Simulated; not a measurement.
Reaction (atomization): `[CH3][AlH-]([CH3])[AsH3+]` → Al• + As• + 2 C• + 10 H•

Program: an electronic-structure code. Geometries: PBE0-D4/def2-TZVP. ΔE: electronic, gas phase. CBS: MP2 limit from def2 TZ/QZ plus the TZ coupled-cluster correction, frozen cores. This one scheme is used for every species, atoms too. For atomizations the MP2-based limit and the directly extrapolated one differ by several kJ/mol either way, and by 10 to 25 for some Ge, Se and Sn compounds, so smaller differences from it don't rank the levels. Functionals use def2-TZVPP. B3LYP here is the variant with VWN-RPA as its local correlation; programs differ in this. HSE06 is defined as in plane-wave codes. No spin–orbit coupling; open shells (•) take unrestricted orbitals. Spin–orbit coupling would lower the free atoms: a little for Al, C. Bonds to As are less sure, by a few kJ/mol each and by 10 to 20 or more in all where they break to atoms, as the def2 sets lack core-valence functions. Scalar relativity is left out up to krypton.

| level | ΔE (kJ/mol) | difference from CCSD(T)/CBS |
| --- | --- | --- |
| LDA (SPW92) | 4936.9 | 518.1 |
| PBE-D4 | 4424.9 | 6.1 |
| revPBE-D4 | 4348.8 | -70.0 |
| BLYP-D4 | 4392.1 | -26.7 |
| r2SCAN-D4 | 4423.3 | 4.5 |
| PBE0-D4 | 4393.3 | -25.5 |
| B3LYP-D4 | 4429.6 | 10.8 |
| r2SCANh-D4 | 4408.8 | -10.0 |
| r2SCAN0-D4 | 4388.6 | -30.2 |
| BHLYP-D4 | 4355.3 | -63.5 |
| CAM-B3LYP-D4 | 4440.2 | 21.4 |
| ωB97M-V | 4421.8 | 3.0 |
| B2PLYP | 4363.2 | -55.6 |
| PBE-QIDH | 4367.0 | -51.8 |
| PBE | 4397.8 | -21.0 |
| revPBE | 4275.2 | -143.6 |
| BLYP | 4334.9 | -83.9 |
| r2SCAN | 4416.2 | -2.6 |
| PBE0 | 4369.9 | -48.9 |
| B3LYP | 4386.3 | -32.5 |
| r2SCANh | 4401.1 | -17.7 |
| r2SCAN0 | 4380.2 | -38.6 |
| HSE06 | 4371.7 | -47.1 |
| BHLYP | 4319.7 | -99.1 |
| CAM-B3LYP | 4416.0 | -2.8 |
| LC-ωPBE | 4370.1 | -48.7 |
| HF/def2-SVP | 3320.0 | -1098.8 |
| CCSD/def2-SVP | 4152.3 | -266.5 |
| CCSD(T)/def2-SVP | 4182.8 | -236.0 |
| HF/def2-TZVPP | 3296.2 | -1122.6 |
| MP2/def2-TZVPP | 4294.3 | -124.5 |
| SCS-MP2/def2-TZVPP | 4328.3 | -90.5 |
| CCSD/def2-TZVPP | 4282.5 | -136.3 |
| CCSD(T)/def2-TZVPP | 4326.0 | -92.8 |
| HF/def2-QZVPP | 3299.8 | -1119.0 |
| MP2/def2-QZVPP | 4348.7 | -70.1 |
| SCS-MP2/def2-QZVPP | 4392.2 | -26.6 |
| HF/CBS(def2) | 3300.5 | -1118.3 |
| MP2/CBS(def2) | 4387.1 | -31.7 |
| CCSD/CBS(def2) | 4375.3 | -43.5 |
| CCSD(T)/CBS | 4418.8 | 0 |

Largest T1 diagnostic among the species: 0.018.

From BLYP to BHLYP (50 % exact exchange), in def2-TZVPP and without D4, ΔE moves by −15.2 kJ/mol: exact exchange takes away binding that semilocal exchange gives to molecules. In def2-TZVPP, CCSD(T) changes the Hartree–Fock value by +1029.8 kJ/mol (the triples alone add +43.4 kJ/mol) and MP2 changes it by +998.1 kJ/mol; breaking electron pairs costs correlation energy, which Hartree–Fock lacks. At CCSD(T), def2-SVP lies −236.0 kJ/mol from the extrapolated value and def2-TZVPP −92.8 kJ/mol: correlation converges slowly with the basis, and small sets miss more of it in the bonded molecule than in its fragments.

Wall-clock times of runs on species here (14 atoms): BLYP-D4/def2-TZVPP single point, 1.4 s; PBE0-D4/def2-TZVPP single point, 2.3 s; r2SCAN-D4/def2-TZVPP single point, 3 s; r2SCAN0-D4/def2-TZVPP single point, 3.6 s; MP2/def2-QZVPP single point, 21 s; PBE0-D4/def2-TZVP vibrational analysis, 2.3 min. They ran on 4 threads of Intel Xeon 6975P-C. The hosts were shared, and the program was a development build.
